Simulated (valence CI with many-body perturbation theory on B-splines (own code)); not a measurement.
**E1 transitions of Rg104+**

Computed by relativistic CI+MBPT: five valence electrons over a frozen Dirac-Fock core [He], a basis of 11 s, 11 p, 10 d, 8 f, 5 g, 2 h functions for each j, with the one-electron correlation potential Σ1, the two-electron term Σ2, the three-electron term Σ3, Breit, model QED; selected CI, second order for the rest, scaled by the run's own slope (own B-spline code, finite nucleus).

No measured spectrum was set against this ion. As an estimate, large intervals hold to a few tenths of a per cent, small ones and those within an open d or f shell to about a per cent. Among the levels kept, up to 5000 cm⁻¹ of a level comes from second order outside the variational space, and about a tenth of that is noise between levels of different J, which matters for small intervals. The start configuration was taken from a lighter ion of the sequence.

Lines 1 to 50 of 600 in falling wavelength, among levels below 36641 eV, chosen from the strongest by gf and those to the six lowest levels. Wavelengths and rates use the calculated energies. Electric multipoles are in the length gauge, E1 and E2 with the static RPA response of the core. Weak lines are less certain than strong ones. Lines between different terms over intervals too small for the method are left out, as are lines whose strength nearly cancels. The highest levels of a list are the least certain.

Levels are named by their leading jj configuration (3d3/2^4 stands for four electrons in 3d with j = 3/2), which in mixed levels can hold well under half, so a name can repeat and another be missing. Letters in brackets count levels of one name in rising energy.

| λ vac (Å) | Upper | Lower | A (s⁻¹) | log gf | Branch % |
| --- | --- | --- | --- | --- | --- |
| 1025 | (2s^2 2p1/2^2 7p1/2) J=1/2 | (2s^2 2p1/2^2 7s) J=1/2 | 2.39e+08 | -1.12 | 0.0 |
| 894.7 | (2s^2 2p1/2^2 6h11/2) J=11/2 | (2s^2 2p1/2^2 6g9/2) J=9/2 | 1.03e+08 | -0.83 | 0.0 |
| 887.2 | (2s^2 2p1/2^2 6d3/2) J=3/2 | (2s^2 2p1/2^2 6p3/2) J=3/2 | 4.13e+07 | -1.71 | 0.0 |
| 629.0 | (2s^2 2p1/2^2 6p1/2) J=1/2 | (2s^2 2p1/2^2 6s) J=1/2 | 5.35e+08 | -1.20 | 0.0 |
| 586.8 | (2s^2 2p1/2^2 6h9/2) J=9/2 | (2s^2 2p1/2^2 6g7/2) J=7/2 | 3.56e+08 | -0.74 | 0.0 |
| 570.6 | (2s^2 2p1/2^2 6g9/2) J=9/2 | (2s^2 2p1/2^2 6f7/2) J=7/2 | 7.01e+08 | -0.47 | 0.0 |
| 452.4 | (2s^2 2p1/2^2 5d3/2) J=3/2 | (2s^2 2p1/2^2 5p3/2) J=3/2 | 1.14e+08 | -1.86 | 0.0 |
| 349.2 | (2s^2 2p1/2^2 5p1/2) J=1/2 | (2s^2 2p1/2^2 5s) J=1/2 | 1.41e+09 | -1.29 | 0.0 |
| 334.5 | (2s^2 2p1/2^2 6g7/2) J=7/2 | (2s^2 2p1/2^2 6f5/2) J=5/2 | 3.34e+09 | -0.35 | 0.0 |
| 325.9 | (2s^2 2p1/2^2 5g9/2) J=9/2 | (2s^2 2p1/2^2 5f7/2) J=7/2 | 1.17e+09 | -0.73 | 0.0 |
| 291.0 | (2s^2 2p1/2^2 6f7/2) J=7/2 | (2s^2 2p1/2^2 6d5/2) J=5/2 | 6.83e+09 | -0.16 | 0.0 |
| 211.0 | (2s^2 2p1/2^2 4d3/2) J=3/2 | (2s^2 2p1/2^2 4p3/2) J=3/2 | 4.57e+08 | -1.91 | 0.0 |
| 205.4 | (2s^2 2p1/2^2 5g7/2) J=7/2 | (2s^2 2p1/2^2 5f5/2) J=5/2 | 4.38e+09 | -0.65 | 0.0 |
| 172.2 | (2s^2 2p1/2^2 4p1/2) J=1/2 | (2s^2 2p1/2^2 4s) J=1/2 | 4.35e+09 | -1.41 | 0.0 |
| 171.3 | (2s^2 2p1/2^2 5f7/2) J=7/2 | (2s^2 2p1/2^2 5d5/2) J=5/2 | 1.37e+10 | -0.32 | 0.0 |
| 141.0 | (2s^2 2p1/2^2 6f5/2) J=5/2 | (2s^2 2p1/2^2 6d3/2) J=3/2 | 5.55e+10 | 0.00 | 0.0 |
| 129.5 | (2s^2 2p1/2^2 6d5/2) J=5/2 | (2s^2 2p1/2^2 6p3/2) J=3/2 | 8.33e+10 | 0.10 | 0.0 |
| 93.54 | (2s 2p1/2^2 2p3/2 3p1/2) J=5/2 | (2s 2p1/2^2 2p3/2 3s) J=3/2 [a] | 2.98e+09 | -1.63 | 0.0 |
| 87.63 | (2s^2 2p1/2^2 4f7/2) J=7/2 | (2s^2 2p1/2^2 4d5/2) J=5/2 | 2.87e+10 | -0.58 | 0.0 |
| 80.99 | (2s^2 2p1/2^2 5f5/2) J=5/2 | (2s^2 2p1/2^2 5d3/2) J=3/2 | 9.54e+10 | -0.25 | 0.0 |
| 78.30 | (2s 2p1/2^2 2p3/2 3p1/2) J=1/2 | (2s 2p1/2^2 2p3/2 3s) J=3/2 [b] | 9.62e+09 | -1.75 | 0.0 |
| 77.96 | (2s 2p1/2^2 2p3/2 3p1/2) J=3/2 [b] | (2s 2p1/2^2 2p3/2 3s) J=3/2 [b] | 6.10e+09 | -1.65 | 0.0 |
| 77.91 | (2s^2 2p1/2 2p3/2 3p1/2) J=5/2 | (2s^2 2p1/2 2p3/2 3s) J=3/2 [b] | 6.08e+09 | -1.48 | 0.0 |
| 77.84 | (2s 2p1/2^2 2p3/2 3d3/2) J=5/2 [b] | (2s 2p1/2^2 2p3/2 3p3/2) J=5/2 [b] | 1.85e+09 | -2.00 | 0.0 |
| 75.98 | (2s^2 2p1/2 2p3/2 3p1/2) J=3/2 [a] | (2s^2 2p1/2 2p3/2 3s) J=1/2 | 3.82e+09 | -1.88 | 0.0 |
| 74.79 | (2s^2 2p1/2^2 5f5/2) J=5/2 | (2s^2 2p1/2 2p3/2 3d5/2) J=3/2 [b] | 2.77e+10 | -0.86 | 0.0 |
| 74.36 | (2s^2 2p1/2^2 5d5/2) J=5/2 | (2s^2 2p1/2^2 5p3/2) J=3/2 | 1.99e+11 | -0.01 | 0.0 |
| 72.41 | (2s^2 2p1/2 2p3/2 3p1/2) J=3/2 [a] | (2s^2 2p1/2 2p3/2 3s) J=5/2 | 3.80e+09 | -1.92 | 0.0 |
| 70.69 | (2s^2 2p1/2 2p3/2 3p1/2) J=5/2 | (2s^2 2p1/2 2p3/2 3s) J=5/2 | 7.42e+09 | -1.48 | 0.0 |
| 70.47 | (2s^2 2p1/2 2p3/2 3d3/2) J=7/2 | (2s^2 2p1/2 2p3/2 3p3/2) J=7/2 | 2.40e+09 | -1.84 | 0.0 |
| 69.34 | (2s^2 2p1/2 2p3/2 3p1/2) J=1/2 | (2s^2 2p1/2 2p3/2 3s) J=3/2 [a] | 1.44e+10 | -1.68 | 0.1 |
| 68.88 | (2s 2p1/2^2 2p3/2 3d3/2) J=7/2 | (2s 2p1/2^2 2p3/2 3p3/2) J=7/2 | 2.73e+09 | -1.81 | 0.0 |
| 68.58 | (2s^2 2p1/2 2p3/2 3p1/2) J=3/2 [a] | (2s^2 2p1/2 2p3/2 3s) J=3/2 [a] | 7.36e+09 | -1.68 | 0.0 |
| 66.81 | (2s 2p1/2^2 2p3/2 3p1/2) J=3/2 [b] | (2s 2p1/2^2 2p3/2 3s) J=1/2 | 8.82e+09 | -1.63 | 0.0 |
| 66.11 | (2s^2 2p1/2^2 5g7/2) J=7/2 | (2s 2p1/2^2 2p3/2 3d3/2) J=5/2 [b] | 3.66e+09 | -1.72 | 0.0 |
| 65.36 | (2s^2 2p1/2^2 3p1/2) J=1/2 | (2s^2 2p1/2^2 3s) J=1/2 | 2.08e+10 | -1.57 | 0.1 |
| 62.29 | (2s 2p1/2^2 2p3/2 3p1/2) J=5/2 | (2s 2p1/2^2 2p3/2 3s) J=5/2 | 1.18e+10 | -1.39 | 0.0 |
| 61.69 | (2s^2 2p1/2 2p3/2 3d3/2) J=5/2 [b] | (2s^2 2p1/2 2p3/2 3p3/2) J=5/2 [a] | 2.54e+09 | -2.06 | 0.0 |
| 59.81 | (2s 2p1/2^2 2p3/2 3p1/2) J=3/2 [a] | (2s 2p1/2^2 2p3/2 3s) J=5/2 | 2.21e+10 | -1.32 | 0.0 |
| 54.06 | (2s^2 2p1/2^2 4d5/2) J=5/2 | (2s 2p1/2^2 2p3/2 3s) J=3/2 [a] | 1.14e+10 | -1.52 | 0.0 |
| 45.21 | (2s^2 2p1/2 2p3/2 3p1/2) J=3/2 [b] | (2s^2 2p1/2 2p3/2 3s) J=3/2 [b] | 1.33e+10 | -1.79 | 0.0 |
| 43.89 | (2s^2 2p1/2 2p3/2 3p1/2) J=3/2 [b] | (2s^2 2p1/2 2p3/2 3s) J=1/2 | 1.08e+10 | -1.90 | 0.0 |
| 42.68 | (2s^2 2p1/2 2p3/2 3p1/2) J=3/2 [b] | (2s^2 2p1/2 2p3/2 3s) J=5/2 | 4.29e+10 | -1.33 | 0.1 |
| 42.47 | (2s^2 2p1/2^2 4f5/2) J=5/2 | (2s^2 2p1/2^2 4d3/2) J=3/2 | 2.33e+11 | -0.42 | 0.0 |
| 41.32 | (2s^2 2p1/2 2p3/2 3p1/2) J=3/2 [b] | (2s^2 2p1/2 2p3/2 3s) J=3/2 [a] | 1.11e+10 | -1.94 | 0.0 |
| 37.53 | (2s^2 2p1/2^2 4d5/2) J=5/2 | (2s^2 2p1/2^2 4p3/2) J=3/2 | 5.22e+11 | -0.18 | 0.0 |
| 32.65 | (2s^2 2p1/2^2 6d3/2) J=3/2 | (2s^2 2p1/2^2 6p1/2) J=1/2 | 3.84e+12 | 0.39 | 0.9 |
| 32.16 | (2s^2 2p1/2^2 6p3/2) J=3/2 | (2s^2 2p1/2^2 6s) J=1/2 | 4.05e+12 | 0.40 | 3.1 |
| 27.24 | (2s 2p1/2^2 2p3/2 3p1/2) J=5/2 | (2s^2 2p1/2 2p3/2 3p1/2) J=3/2 [b] | 1.61e+10 | -1.97 | 0.0 |
| 24.41 | (2s 2p1/2^2 2p3/2 3d5/2) J=7/2 [b] | (2s^2 2p1/2^2 5d5/2) J=5/2 | 1.25e+10 | -2.05 | 0.0 |

Task: How does gf follow from A for the line at 65.36 Å?

Result: gf = 1.4992 × (2J+1)_upper × A / σ², with σ = 1529882 cm⁻¹ and 2J+1 = 2: gf = 0.0266.

Timing: the run behind this took 84 s of wall time on one thread of Arm Neoverse V1. The host was shared with other jobs, which can slow a run.
